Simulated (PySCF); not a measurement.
Trends in electronic spectra. Method: TDDFT CAM-B3LYP/def2-SVPD, vertical, gas phase, core orbitals frozen in the response (PySCF 2.14.0, density-fitted response routines). Geometries: GFN2-xTB; one conformer of each isolated species. Triplets are in the Tamm–Dancoff approximation. Ions are computed without counter-ions or solvent.

Question: Rank by computed lowest singlet excitation energy, lowest first.
A. `O=CCc1ccccc1`
B. `CC1=CC=C(C=O)C=C1`
C. `CC1(C)CS1`
D. `FC1=C[P@H+]1C(F)=C(F)F`
E. `C#C/C(C=O)=C/CC=C`
F. `CC[SiH2]N[SiH3]`
G. `C[SiH](C)[SiH2]N`

Answer: E (3.66 eV), B (3.91 eV), A (4.31 eV), C (4.81 eV), D (5.58 eV), G (5.89 eV), F (6.16 eV).

```
                SMILES  S1 (eV)  f (S1)  LUMO (eV)  T1 (eV)  gap (eV)    S1 mainly
     C#C/C(C=O)=C/CC=C     3.66   0.000      -1.16     2.86      7.37  H-1→L (74%)
        Cc1ccc(C=O)cc1     3.91   0.000      -0.75     3.39      7.88  H-1→L (89%)
          O=CCc1ccccc1     4.31   0.004       0.10     3.71      8.58  H-2→L (35%)
             CC1(C)CS1     4.81   0.000       1.02     4.41      8.78    H→L (82%)
FC1=C[P@H+]1C(F)=C(F)F     5.58   0.300      -5.88     3.79      8.40    H→L (94%)
      C[SiH](C)[SiH2]N     5.89   0.007       0.68     5.52      9.26    H→L (90%)
       CC[SiH2]N[SiH3]     6.16   0.003       0.94     5.84      9.55    H→L (95%)
```

H and L stand for HOMO and LUMO.

Mean S1 by what the SMILES shows (count): single bonds only 5.62 eV (3); a double or triple bond but no aromatic ring 4.62 eV (2); an aromatic ring 4.11 eV (2).

- `C#C/C(C=O)=C/CC=C`: Löwdin shares by element: HOMO carbon 77% or more (atoms not listed hold the other 23%); LUMO carbon 60% or more, oxygen 16% (atoms not listed hold the other 24%).
- `Cc1ccc(C=O)cc1`: Löwdin shares by element: HOMO carbon 62% or more (atoms not listed hold the other 38%); LUMO carbon 45% or more, oxygen 19% (atoms not listed hold the other 36%).
- `O=CCc1ccccc1`: Löwdin shares by element: HOMO carbon 41% or more, oxygen 17% (atoms not listed hold the other 42%); LUMO carbon 40% or more, oxygen 20% (atoms not listed hold the other 39%).
- `CC1(C)CS1`: Löwdin shares by element: HOMO sulfur 75%, carbon 15% or more; LUMO sulfur 50%, carbon 24% or more, hydrogen 5% or more (atoms not listed hold the other 20%).
- `FC1=C[P@H+]1C(F)=C(F)F`: Löwdin shares by element: HOMO carbon 53% or more, fluorine 24% or more (atoms not listed hold the other 23%); LUMO carbon 38% or more, phosphorus 32% (atoms not listed hold the other 30%).
- `C[SiH](C)[SiH2]N`: Löwdin shares by element: HOMO nitrogen 46%, silicon 27%, hydrogen 12% or more (atoms not listed hold the other 15%); LUMO silicon 37%, nitrogen 10%, carbon 9% or more (atoms not listed hold the other 44%).
- `CC[SiH2]N[SiH3]`: Löwdin shares by element: HOMO nitrogen 54%, silicon 21%, hydrogen 6% or more (atoms not listed hold the other 18%); LUMO silicon 42%, hydrogen 11% or more, nitrogen 9% (atoms not listed hold the other 38%).

Run times: 7 timed runs behind this (TDDFT CAM-B3LYP/def2-SVPD; inputs of 11 to 17 atoms) took 20 to 95 s of wall time each (median 66 s), on one thread of Arm Neoverse V1 or Intel Xeon at 2.7 GHz (where recorded). Some hosts were shared with other jobs.
